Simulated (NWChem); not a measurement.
|  | SMILES | formula | geometry optimised at |
|---|---|---|---|
| A | C(B)=C | C2H5B | PBE0/def2-SVP |
| B | CSB(O)O | CH5BO2S | PBE-D3(BJ)/def2-SVP |
| C | C1(Cl)=C[SiH2][SiH2]1 | C2H5ClSi2 | PBE0/def2-SVP |
| D | BOC | CH5BO | B3LYP/6-31G* (spherical d) |

**Question.** Rank by dipole moment, lowest first, as NWChem gives it at LDA (Slater exchange, PW92)/6-31G*. Flexible species stand in one conformer each, which need not be the lowest.

**Answer.** C (1.21 D), A (1.52 D), D (1.89 D), B (3.83 D)
